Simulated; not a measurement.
Results of a calculation; reference values are marked as such.
Kinetic energies: the exact non-interacting value of the Kohn-Sham orbitals and orbital-free approximations, in hartree. Species: Am2+ [Rn] 5f7; Au [Xe] 4f14 5d10 6s1; Li [He] 2s1; F2+ [He] 2s2 2p3; Cu+ [Ar] 3d10. Code: a radial shooting solver on a logarithmic mesh with Libxc functionals. Model: non-relativistic Kohn-Sham, exchange-only LDA, spin-polarised, spherical densities, point nucleus. Every spin shell is full or empty, so the densities are truly spherical. Functionals are evaluated on that one density, not self-consistently.

| functional | Am2+ | Au | Li | F2+ | Cu+ |
|---|---|---|---|---|---|
| exact | 27679.4 | 17852.6 | 7.19340 | 96.6697 | 1634.96 |
| Thomas-Fermi | 26474 | 17023 | 6.4507 | 88.191 | 1529.2 |
| TF + vW/5 | 28323 | 18292 | 7.8507 | 103.04 | 1692.3 |
| LC94 | 27690 | 17853 | 7.2129 | 96.775 | 1632.3 |
| APBEK | 27695 | 17858 | 7.2096 | 96.851 | 1633.8 |
| revAPBEK | 27730 | 17883 | 7.2715 | 97.415 | 1637.8 |
| Perdew 92 | 27503 | 17729 | 7.2300 | 96.456 | 1620.0 |
| Thakkar | 27454 | 17711 | 7.2323 | 96.790 | 1625.2 |
| Pearson | 27464 | 17700 | 6.8960 | 93.903 | 1612.6 |
| LKT | 31809 | 20702 | 11.333 | 137.36 | 2020.6 |
| PG1 | 30893 | 20073 | 10.792 | 130.93 | 1940.4 |
| DePristo-Kress | 27626 | 17815 | 7.1714 | 96.127 | 1630.9 |

Time and hardware: 5 timed runs behind this took 0.11 to 0.45 s of wall time each (median 0.24 s), on one thread (processor not recorded).
